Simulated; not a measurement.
**Relative stability**

Two relaxed structures of C2H5OSi (charge +1), singlet (PBE0-D4/def2-TZVP; forces vanish, vibrations not checked).

A:

C1  (0.357, -0.130, 0.245)
Si2  (-1.049, -1.142, -0.314)
C3  (1.441, -0.390, -0.510)
O4  (-2.253, -0.459, 0.986)
H5  (-3.174, -0.756, 1.040)
H6  (0.432, 0.600, 1.048)
H7  (1.416, -1.113, -1.326)
H8  (2.399, 0.099, -0.355)
H9  (-2.065, 0.205, 1.668)
(Å)

B:

C1  (0.520, 0.931, -0.223)
Si2  (-0.694, -0.246, 0.315)
C3  (0.859, -0.678, -0.406)
O4  (-2.057, -0.715, 0.933)
H5  (0.394, 1.487, -1.150)
H6  (1.149, 1.460, 0.491)
H7  (0.926, -1.022, -1.437)
H8  (1.680, -1.049, 0.205)
H9  (-2.777, -0.168, 1.273)
(Å)

Basis: def2-TZVPP; cores frozen in the correlated methods. B3LYP uses VWN-RPA correlation.

**Question.** Which structure is lower at CCSD(T), and by how much? (An estimate is asked for; the value comes from the calculation.)

**Answer.** By the calculation: A, by 4.7 kJ/mol (electronic energy, against the other). By their contacts, A is C₂H₅OSi ([CH2][CH][Si][OH2]), total charge +1 and B is C₂H₅OSi ([OH][Si]1[CH2][CH2]1), total charge +1.

**Question.** Do the other methods give the same order? (A judgement: the text doesn't fix the answer.)

**Answer.** Computed: Not all: PBE-D4, r2SCAN-D4, PBE0-D4, MP2 give the other order.

```json
{"method": "PBE-D4", "E(B) − E(A) (kJ/mol)": "-11.1"}
{"method": "r2SCAN-D4", "E(B) − E(A) (kJ/mol)": "-26.8"}
{"method": "PBE0-D4", "E(B) − E(A) (kJ/mol)": "-14.1"}
{"method": "B3LYP-D4", "E(B) − E(A) (kJ/mol)": "8.1"}
{"method": "wB97M-V", "E(B) − E(A) (kJ/mol)": "5.0"}
{"method": "HF", "E(B) − E(A) (kJ/mol)": "21.8"}
{"method": "MP2", "E(B) − E(A) (kJ/mol)": "-13.4"}
{"method": "CCSD", "E(B) − E(A) (kJ/mol)": "6.2"}
{"method": "CCSD(T)", "E(B) − E(A) (kJ/mol)": "4.7"}
```

T1 diagnostic: at most 0.014.

Labels in which every atom is bracketed show which atoms are joined, not bond orders.

For scale, one of the runs: CCSD(T)/def2-TZVPP, 205 basis functions, launched by `dft run in.yaml --threads 2 --pin off --events-out ev --progress --plain --max-ram 4352MiB`. Hardware: 2 CPU threads of an Arm Neoverse V1, shared host. Wall time 62 s; peak host memory 2.6 GiB.
